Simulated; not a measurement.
Ideal-gas functions of B$_{3}$H$_{3}$O$_{3}$, SMILES `B1OBOBO1` at 600 K and 1 bar, from a frequency run at PBE0-D4/def2-TZVP.

Molar mass 83.46 g/mol, point group D3h (symmetry number 6), electronic degeneracy 1, moments of inertia 85.579, 85.58, 171.158 u Å². Harmonic wavenumbers (cm⁻¹, unscaled): 208, 208, 389, 531, 531, 810, 921, 923, 923, 1001, 1001, 1016, 1108, 1199, 1231, 1231, 1429, 1429, 2682, 2682, 2697.

Use S(trans) = R[1.5 ln M + 2.5 ln T − 1.1517]; rotational temperatures θ = 24.2544 K / I; S(rot) = R[ln(√π/σ · √(T³/θAθBθC)) + 1.5]; for each mode x = 1.438777 ν̃/T, S = R[x/(eˣ − 1) − ln(1 − e⁻ˣ)] and H = RT x/(eˣ − 1); 1 cm⁻¹ = 0.0119627 kJ/mol; R = 8.31446 J/(mol·K).

**Question.** By hand: the entropy, in J/(mol·K).

**Answer.** Translation 178.6. Rotation: θ = 0.2834, 0.2834, 0.1417 K, giving 100.7. Vibration, mode by mode: 14.18, 14.18, 9.19, 6.85, 6.85, 3.99, 3.23, 3.22, 3.22, 2.78, 2.78, 2.70, 2.27, 1.91, 1.80, 1.80, 1.23, 1.23, 0.10, 0.10, 0.10, in all 83.7. Electronic 0.0. Sum 363.0 J/(mol·K).

**Question.** By hand: H − E and G − E in kJ/mol, counted from the electronic energy.

**Answer.** Zero-point energy ½ × 24150 × 0.0119627 = 144.4; thermal vibration 29.7; translation, rotation and pV give 4 RT = 20.0. H − E = 194.1 kJ/mol, and G − E = 194.1 − 600 × 363.0/1000 = -23.7 kJ/mol.

Vibration gives 23 % of the entropy.

Wall times of runs on this molecule (9 atoms): PBE0-D4/def2-TZVP relaxation, 15 s; PBE0-D4/def2-TZVP vibrational analysis, 87 s. They ran on 4 threads (processor not recorded). The program was a development build.
